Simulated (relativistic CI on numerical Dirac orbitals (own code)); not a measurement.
Radial Dirac CI calculation of Og I.

Command:

```sh
python run_levels.py task.json out
```

Input:

```
atom Og  Z=118  charge=0  electrons=118
nucleus A=295  rms_radius_fm=6.1352
hamiltonian dirac-coulomb  breit=on  qed=on  c_scale=1
orbitals kli  potential=per-configuration
slater_scale 1
correlation none
mixing on
grid step=0.0125 r_max=393.8
scf mixing=0.05 start=green max_iterations=150 tolerance=2e-08 node_fill=0.05
configurations
  [Rn] 5f14 6d10 7s2 7p6
  [Rn] 5f14 6d10 7s2 7p5 7d
  [Rn] 5f14 6d10 7s2 7p5 8s
end
```

Output:

```
SCF 1: [Rn] 5f14 6d10 7s2 7p6
 iter      energy (Ha)   residual   last orbital (Ha)
    1    -54768.835006   3.18e+00     -0.38558
    2    -54774.087799   2.98e+00     -0.36559
    3    -54802.649824   9.96e-01     -0.23007
    4    -54801.893960   9.76e-01     -0.20577
    5    -54806.234612   1.95e-01     -0.35974
    6    -54806.247558   1.76e-01     -0.35549
    7    -54806.326697   1.69e-02     -0.30115
    8    -54806.325307   2.12e-02     -0.29995
    9    -54806.333028   3.15e-03     -0.30494
   10    -54806.332955   2.66e-03     -0.30480
   11    -54806.332846   1.20e-04     -0.30339
   12    -54806.332851   1.41e-04     -0.30338
   13    -54806.332877   9.04e-06     -0.30345
   14    -54806.332878   1.56e-06     -0.30346
   15    -54806.332878   4.48e-07     -0.30346
   16    -54806.332878   2.90e-08     -0.30345
   17    -54806.332878   2.51e-08     -0.30345
   18    -54806.332878   2.70e-08     -0.30345
   19    -54806.332878   2.00e-08     -0.30346
SCF 2: [Rn] 5f14 6d10 7s2 7p5 7d
 iter      energy (Ha)   residual   last orbital (Ha)
    1    -54768.851992   3.17e+00     -0.06244
    2    -54774.009908   2.98e+00     -0.06189
    3    -54802.419787   9.85e-01     -0.05860
    4    -54803.446389   9.23e-01     -0.06191
    5    -54805.872097   2.03e-01     -0.07298
    6    -54805.915699   1.28e-01     -0.06978
    7    -54805.965437   1.63e-02     -0.06436
    8    -54805.966356   2.15e-02     -0.06443
    9    -54805.970086   2.17e-03     -0.06297
      ... 30 steps not shown
SCF 3: [Rn] 5f14 6d10 7s2 7p5 8s
 iter      energy (Ha)   residual   last orbital (Ha)
    1    -54768.906371   3.17e+00     -0.15535
    2    -54774.073125   2.98e+00     -0.15264
    3    -54802.503642   9.81e-01     -0.13193
    4    -54802.518025   9.81e-01     -0.13206
    5    -54805.941600   2.41e-01     -0.17286
    6    -54805.968364   2.08e-01     -0.17064
    7    -54806.055455   1.05e-02     -0.15220
    8    -54806.050360   1.53e-02     -0.15097
    9    -54806.057224   5.07e-03     -0.15085
   10    -54806.057138   4.72e-03     -0.15082
   11    -54806.056810   1.69e-04     -0.14991
   12    -54806.056789   9.38e-05     -0.14991
   13    -54806.056800   1.47e-05     -0.14985
   14    -54806.056800   1.20e-05     -0.14985
   15    -54806.056797   1.08e-05     -0.14985
   16    -54806.056794   3.06e-07     -0.14984
   17    -54806.056794   2.48e-07     -0.14984
   18    -54806.056794   7.82e-09     -0.14984
orbital energies (Ha): 6s -8.0662  6p1/2 -6.3333  6p3/2 -3.6231  6d3/2 -1.5219  6d5/2 -1.2713  7s -1.0881  7p1/2 -0.6359  7p3/2 -0.3035
configuration averages (Ha): Dirac-Coulomb, Breit, QED
  7p6                         -54806.332878   98.991643   68.347817
  7p5 7d                      -54805.970281   98.990455   68.347748
  7p5 8s                      -54806.056794   98.990604   68.348038
levels: no., configuration, term, J, E (cm-1), weight
   1 7p6                    1S   0                0.0  1.00
   2 7p5 8s                 3P*  2            29085.8  0.99
   3 7p5 8s                 1P*  1            33389.7  0.62
   4 7p5 7d                 3P*  0            47456.0  1.00
   5 7p5 7d                 3F*  4            48379.4  1.00
   6 7p5 7d                 3P*  1            48434.8  0.81
   7 7p5 7d                 3P*  2            49067.4  0.49
   8 7p5 7d                 3F*  3            49748.2  0.54
   9 7p5 7d                 3D*  3            50054.3  0.71
  10 7p5 7d                 3D*  2            50691.9  0.42
  11 7p5 7d                 1P*  1            53708.9  0.61
  12 7p5 8s                 3P*  0           118634.9  1.00
  13 7p5 8s                 3P*  1           119224.1  0.65
  14 7p5 7d                 3P*  2           138354.5  0.47
lowest total energy -54638.993418 Ha
end: converged
```

Against the reference input this run has: SCF mixing 0.05. The reference run ends at -54638.993418 Ha with Breit and QED terms. The change (SCF mixing 0.05) leaves the energy and the levels as they were.

With so few configurations and no correlation, terms lie too far apart (by 10 to 50 % or more near neutrality), their order can be wrong, and levels of other configurations are missing.
